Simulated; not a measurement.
Problem. Coulomb parameter of the 4d shell of the palladium ion Pd2+ in the model configuration [Kr] 4d7 5p1, as a second difference U = [E(n + 0.5) + E(n - 0.5) - 2 E(n)] / (0.5)^2 with all orbitals relaxed. "Bare": the charge of the atom changes with n. "Screened": the 5p shell takes up the change at fixed total charge, which measures U(4d,4d) + U(5p,5p) - 2 U(4d,5p). All-electron calculation, scalar-relativistic Kohn-Sham, PBE, spin-unpolarised, spherical densities, finite nucleus; Fermi nuclear charge, rms radius 4.5318 fm. Program: a radial shooting solver on a logarithmic mesh with Libxc functionals. Estimate both.

Solution. U(bare) = 13.866 eV, U(screened by 5p) = 3.255 eV, against the Slater integral F0(4d,4d) = 18.669 eV with frozen orbitals.

Cost: 5 timed runs behind this needed 0.1 s of wall time each, on one thread (processor not recorded).
